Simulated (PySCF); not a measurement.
Ranking problems on computed properties.

Species are written as SMILES; each is one conformer at its optimised geometry, gas phase, non-relativistic unless stated; the electronic structure was computed with PySCF and density fitting.

Dipoles, sizes and rotational constants follow the conformer. The torsions of the flexible species, by atom-mapped SMILES:
- `[CH3:1][N:2]([CH3:3])[P:4]([NH2:5])[N:6]([CH3:7])[CH3:8]`: C1–N2–P4–N5 57°, N2–P4–N6–C7 137°, H–N5–P4–N2 51°, H–N5–P4–N2 169°
- `[cH:1]1[cH:2][cH:3][c:4](-[c:5]2[o:6][cH:7][cH:8][p:9]2)[cH:10][cH:11]1`: C3–C4–C5–O6 0°
- `[F:1][C:2]([F:3])([F:4])[c:5]1[cH:6][c:7]([SiH3:8])[p:9]([PH2:10])[cH:11]1`: F1–C2–C5–C6 -62°, H–P10–P9–C7 177°, H–P10–P9–C7 -91°
- `[CH3:1][O:2][C@@:3]([CH3:4])([C:5](=[O:6])[Cl:7])[CH:8]([CH3:9])[CH3:10]`: C1–O2–C3–C4 -56°, O2–C3–C5–O6 -138°, O2–C3–C8–C9 68°
- `[CH3:1][O:2][C@@H:3]([CH2:4][CH:5]([CH3:6])[CH3:7])[C:8](=[O:9])[Cl:10]`: C1–O2–C3–C4 170°, O2–C3–C4–C5 -64°, C3–C4–C5–C6 166°, O2–C3–C8–O9 -12°
- `[CH3:1][C:2]1=[CH:3][P@:4](=[NH:5])([CH2:6][OH:7])[CH:8]=[C:9]1[SiH3:10]`: C3–P4–C6–O7 172°, H–O7–C6–P4 -37°
- `[O:1]=[CH:2][NH:3][C:4]1=[CH:5][O:6][CH2:7][CH2:8]1`: O1–C2–N3–C4 0°, C2–N3–C4–C5 179°
- `[SiH3:1][CH:2]([SiH3:3])[SiH:4][PH2:5]`: Si1–C2–Si4–P5 177°, H–P5–Si4–C2 158°, H–P5–Si4–C2 65°
- `[CH:1]#[C:2][c:3]1[n:4][n:5]([CH2:6][CH3:7])[n:8][c:9]1[C:10]#[N:11]`: N4–N5–C6–C7 88°
- `[CH3:1][CH2:2][C@@H:3]([CH3:4])[C@@H:5]([O:6][CH3:7])[C:8](=[O:9])[Cl:10]`: C1–C2–C3–C4 66°, C2–C3–C5–O6 -57°, C3–C5–O6–C7 -167°, C3–C5–C8–O9 -112°

The conformers of `C[C@@H](F)C[SiH]1O[SiH2]O[SiH2]O1` and `C=NCCN[Si@@](C)(N)O` aren't listed.

**Question.** Rank by dipole moment, highest first (PBE0/pcSseg-1 at GFN2-xTB geometries).
A. `Clc1[nH]c2ccccc2p1`
B. `CN(C)P(N)N(C)C`
C. `C([C@](C(=O)Cl)(OC)C)(C)C`
D. `c1cpc(-c2ccccc2)o1`
E. `FC(F)(F)C1=CP(P)C([SiH3])=C1`

**Answer.** A (2.91 D), E (2.71 D), C (2.43 D), D (1.05 D), B (0.32 D).

**Question.** Give the two extremes of that set in atomic units.

**Answer.** `CN(C)P(N)N(C)C`: 0.12 au; `Clc1[nH]c2ccccc2p1`: 1.15 au.

**Question.** Rank by HOMO–LUMO gap, lowest first (PBE0/pcSseg-1 at GFN2-xTB geometries).
A. `CN(P(N)N(C)C)C`
B. `CO[C@@H](CC(C)C)C(=O)Cl`
C. `N=[P@@]1(C=C(C([SiH3])=C1)C)CO`
D. `C[C@@H](F)C[SiH]1O[SiH2]O[SiH2]O1`
E. `Clc1[nH]c2ccccc2p1`

**Answer.** C (4.31 eV), E (5.06 eV), A (6.45 eV), B (6.84 eV), D (8.86 eV).

**Question.** Give the two extremes of that set in kcal/mol.

**Answer.** `CC1=C[P@](=N)(CO)C=C1[SiH3]`: 99 kcal/mol; `C[C@@H](F)C[SiH]1O[SiH2]O[SiH2]O1`: 204 kcal/mol.

**Question.** Rank by smallest rotational constant, highest first (GFN2-xTB).
A. `FC(F)(F)c1cc([SiH3])p(P)c1`
B. `CC[C@@H](C)[C@@H](OC)C(=O)Cl`
C. `[SiH3]C([SiH3])[SiH]P` [radical]
D. `C(=O)NC1=COCC1`
E. `C#CC1=NN(CC)N=C1C#N`

**Answer.** D (1.114 GHz), C (0.796 GHz), B (0.663 GHz), E (0.591 GHz), A (0.359 GHz).

**Question.** Rank by HOMO energy, lowest first (PBE0/pcSseg-1 at GFN2-xTB geometries).
A. `C[C@@H](F)C[SiH]1O[SiH2]O[SiH2]O1`
B. `Clc1[nH]c2ccccc2p1`
C. `CO[C@](C(C)C)(C(=O)Cl)C`
D. `CO[C@@H](CC(C)C)C(=O)Cl`
E. `O=CNC1=COCC1`
F. `C=NCCN[Si@@](C)(N)O`
G. `CC1=C[P@](=N)(CO)C=C1[SiH3]`

**Answer.** A (-8.13 eV), D (-7.92 eV), C (-7.76 eV), G (-6.52 eV), F (-6.39 eV), B (-6.21 eV), E (-5.67 eV).

Timing: 13 timed runs behind this (inputs of 15 to 23 atoms) needed 31 s to 3.4 min of wall time each (median 64 s), on one thread of various Arm Neoverse and Intel Xeon processors (where recorded). Some hosts were shared with other jobs.
